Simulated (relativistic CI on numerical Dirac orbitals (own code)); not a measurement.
Judd-Ofelt analysis for Md4+

Method of calculation: Dirac-Coulomb-Breit CI, orbitals from a KLI potential per configuration, model QED, valence Slater integrals scaled by 0.8 (own radial code, finite nucleus).

Configuration 5f11 alone, in intermediate coupling. Take Ω₂ = 5.48, Ω₄ = 2.54, Ω₆ = 0.55 (10⁻²⁰ cm²) and refractive index n = 2.04 as given. A_ED = 64π⁴e²ν³ n(n² + 2)²/[27h(2J + 1)] Σ Ω_λ |U^λ|², in Gaussian units with ν in cm⁻¹, and A_MD is n³ times the free-ion magnetic-dipole rate; a dash marks a rate that is forbidden or under 2 % of the level's free-ion decay.

Emitting level 2H°_9/2 at 22640 cm⁻¹ (radiative decay alone: multiphonon quenching in a host is left out, and the level can lie too high or too low):

```
      To  ν (cm⁻¹)  U² squared  U⁴ squared  U⁶ squared  Free-ion A(M1) (s⁻¹)
4I°_15/2     22640      0.0000      0.2201      0.3604                     -
 2G°_9/2     13283      0.0898      0.0027      0.4006                  42.9
2H°_11/2     11002      0.1026      0.0322      0.3415                  18.3
4I°_13/2      7875      0.0397      0.0609      0.0011                     -
 2P°_3/2      7804      0.0000      0.1037      0.1151                     -
```

**Question.** Give the rates, branching ratios and the radiative lifetime.

**Answer.** The rates are:

```csv
To,λ (nm),A_ED (s⁻¹),A_MD (s⁻¹),β (%)
4I°_15/2,442,5470,0,68.9
2G°_9/2,753,1050,364,17.8
2H°_11/2,909,690,155,10.6
4I°_13/2,1270,113,0,1.4
2P°_3/2,1281,96.7,0,1.2
```

τ_rad = 1.26e-04 s. Computed level positions enter as ν³, so measured ones would change the rates. For the strongest line (442 nm) and an assumed effective width Δλ = 5.9 nm (300 cm⁻¹), the Füchtbauer-Ladenburg formula σ = λ⁴A/(8πcn²Δλ) gives a peak emission cross-section of 1.1 × 10⁻²⁰ cm².

Timing: the calculation behind this needed 0.17 s on one thread (processor not recorded).
